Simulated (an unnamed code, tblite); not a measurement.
Removing an electron: cis-[Mn(NCS)2(H2O)4]+ (C₂H₈MnN₂O₄S₂⁺). Total charge 1; triplet. Geometry: PBE-D4/def2-SVP. The unnamed code, gas phase; energy differences of separate SCF runs; the oxidised species is a quartet (the doublet lies 0.49 eV higher at PBE0-D4/def2-TZVP).

```tsv
atom	x (Å)	y (Å)	z (Å)
Mn1	-0.3080	0.0892	0.0975
N2	1.3496	0.7346	0.5856
C3	2.5371	0.8904	0.3459
S4	4.0854	1.1272	0.1063
O5	-2.2887	-0.4737	-0.2650
H6	-2.2719	-1.1947	-0.9303
H7	-2.8317	0.2364	-0.6672
N8	0.2333	-1.1877	-1.1225
C9	1.1069	-1.9393	-1.5286
S10	2.1902	-2.9348	-2.1162
O11	-1.1844	1.4710	1.4000
H12	-0.4610	1.9849	1.8185
H13	-1.6719	1.0580	2.1433
O14	-0.5032	1.4106	-1.4084
H15	-0.1678	0.9503	-2.2099
H16	0.0675	2.2022	-1.3074
O17	-0.2418	-1.1973	1.6437
H18	0.6488	-1.0893	2.0459
H19	-0.2885	-2.1380	1.3687
```

The xTB rows come from tblite. Single mean-field runs in def2-TZVP are fitted with def2-universal-jkfit. At PBE0-D4/def2-TZVP a quintet of charge 1 lies 1.25 eV below the triplet, each at its own geometry. That quintet is doubtful there (⟨S²⟩ 6.31, where a pure state has 6.00).

| level | −HOMO (eV) | vertical IE (eV) | −LUMO (eV) | HOMO–LUMO gap (eV) | remarks |
| --- | --- | --- | --- | --- | --- |
| GFN1-xTB | – | 17.45 | – | – | – |
| GFN2-xTB | – | 15.57 | – | – | – |
| PBE-D4/def2-TZVP | 8.14 | 10.55 | 7.73 | 0.41 | – |
| r2SCAN-D4/def2-TZVP | 8.54 | 10.74 | 7.58 | 0.96 | spin-contaminated (⟨S²⟩ 2.16) (+1 triplet) |

Run but left out: PBE0-D4/def2-TZVP (charge +2 quartet: ⟨S²⟩ 4.69, where a pure state has 3.75).  HOMO and LUMO are the levels of the spin that leaves or enters (xTB has no such levels and no spin-polarisation term). Other spin states of the ions may lie lower, which would lower the ionisation energy or raise the affinity. Raw xTB energy differences between charge states are shifted by several eV; the methods need an empirical correction for them.

Wall time of the runs with 19 atoms in the input: PBE-D4/def2-TZVP single point in the unnamed code (2 runs), 6 to 7.5 s each on one NVIDIA H100 GPU, with 2 threads; r2SCAN-D4/def2-TZVP single point in the unnamed code (2 runs), 6.5 to 8.5 s each on one NVIDIA H100 GPU, with 2 threads. They ran on 2 threads of AMD EPYC 7R13, plus one NVIDIA H100 GPU. The times give a sense of scale, and aren't a controlled comparison. The hosts and some GPUs were shared with other jobs. The unnamed code was a development build.
